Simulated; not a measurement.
Results of the Gaussian-basis code of the program.

A structure relaxed at PBE0-D4/def2-TZVP, charge 0, multiplicity 1:

| atom | x (Å) | y (Å) | z (Å) |
| --- | --- | --- | --- |
| F1 | 0.6711 | 2.1279 | 1.4063 |
| C2 | 0.2738 | 1.1100 | 0.6585 |
| C3 | -0.6888 | 1.1552 | -0.2501 |
| C4 | -0.8010 | -0.1815 | -0.8866 |
| F5 | -2.0806 | -0.6573 | -0.8597 |
| F6 | -0.4793 | -0.1239 | -2.2166 |
| C7 | 0.1536 | -1.1060 | -0.1248 |
| C8 | 0.9580 | -0.2003 | 0.8161 |
| H9 | -1.2900 | 2.0063 | -0.5328 |
| H10 | 0.7794 | -1.6517 | -0.8296 |
| H11 | -0.4415 | -1.8278 | 0.4337 |
| H12 | 0.9350 | -0.5346 | 1.8565 |
| H13 | 2.0103 | -0.1164 | 0.5291 |

(1) Give its formula and SMILES.

(2) Point group (tolerance 0.08 Å, 0.16 Å for H)?

(3) Summarise the bond lengths by kind.

Answers

(1) C5H5F3, `FC1=CC(F)(F)CC1`.

(2) C1.

(3) 3 × C–F 1.324 to 1.370 Å; 5 × C–C 1.324 to 1.534 Å; 5 × C–H 1.080 to 1.094 Å.

Wall-clock time of a run on this molecule (13 atoms): PBE0-D4/def2-TZVP relaxation, 83 s. It ran on 4 threads of Arm Neoverse V1. The host was shared, and the program was a development build.
